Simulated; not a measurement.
`F[SiH](Cl)O[SiH3]` + CH₃SH → `CS[SiH](F)Cl` + `O[SiH3]`  (ligand exchange at the Si–O bond)

Computed with an electronic-structure code on PBE0-D4/def2-TZVP structures; ΔE is electronic, products minus reactants. CBS: MP2 limit from def2 TZ/QZ plus the TZ coupled-cluster correction, frozen cores. This one scheme is used for every species. DFT in def2-TZVPP. B3LYP here is the variant with VWN-RPA as its local correlation; programs differ in this. One conformer a species, not always the lowest.

`F[SiH](Cl)O[SiH3]`:

Cartesian coordinates in Å:
```
F 0.606 1.423 -1.990
Si 1.139 0.855 -0.611
Cl 2.321 -0.748 -1.033
O -0.102 0.412 0.302
Si -1.225 -0.719 0.722
H 1.923 1.899 0.057
H -1.849 -0.273 1.989
H -2.250 -0.817 -0.346
H -0.562 -2.032 0.909
```

CH₃SH:

Z-matrix (Å, degrees):
```
C
S 1 1.806
H 1 1.089 2 111.5
H 1 1.089 2 111.5 3 -123.8
H 1 1.090 2 106.2 3 118.1
H 2 1.342 1 97.1 3 61.9
```

`CS[SiH](F)Cl`:

Cartesian coordinates in Å:
```
C 0.553 -1.224 -0.745
S 0.974 0.546 -0.762
Si -0.368 1.271 0.674
F -0.058 0.680 2.119
Cl -2.294 0.717 0.272
H 1.185 -1.693 -1.497
H 0.765 -1.665 0.227
H -0.493 -1.373 -1.010
H -0.264 2.739 0.721
```

`O[SiH3]`:

Z-matrix (Å, degrees):
```
Si
O 1 1.648
H 1 1.489 2 111.7
H 1 1.489 2 111.7 3 120.9
H 1 1.481 2 105.9 3 -119.6
H 2 0.957 1 117.9 3 -60.5
```

| species | B3LYP energy (Eh) |
| --- | --- |
| `F[SiH](Cl)O[SiH3]` | -1217.04421 |
| CH₃SH | -438.75246 |
| `CS[SiH](F)Cl` | -1288.54144 |
| `O[SiH3]` | -367.22653 |

(1) Work out ΔE.

Largest T1 diagnostic among the species: 0.011.

Results:

(1) ΔE = (-1288.54144) + (-367.22653) − (-1217.04421) − (-438.75246) = 0.02870 Eh = +75.4 kJ/mol. CCSD(T)/CBS gives +71.1 kJ/mol.

The D4 term adds −3.3 kJ/mol with B3LYP and −1.6 kJ/mol with PBE0; it sums over pairs of atoms, weighted by their polarisabilities, and B3LYP, whose exchange is more repulsive, gets the larger term. From BLYP to BHLYP (50 % exact exchange), in def2-TZVPP and without D4, ΔE moves by +13.7 kJ/mol. In def2-TZVPP, CCSD(T) changes the Hartree–Fock value by −22.5 kJ/mol (the triples alone add −4.9 kJ/mol) and MP2 changes it by −27.2 kJ/mol.

Wall-clock times of runs on species here (6 to 9 atoms): PBE0-D4/def2-TZVPP single point (4 runs), 0.35 to 3.9 s each; PBE0-D4/def2-TZVP relaxation (4 runs), 2.7 to 85 s each; CCSD(T)/def2-TZVPP single point (4 runs), 1.4 s to 2.6 min each; PBE0-D4/def2-TZVP vibrational analysis (4 runs), 7.5 s to 2.3 min each. They ran on 2 to 4 threads of various Arm Neoverse and Intel Xeon processors (where recorded). Some hosts were shared, and the program was a development build.
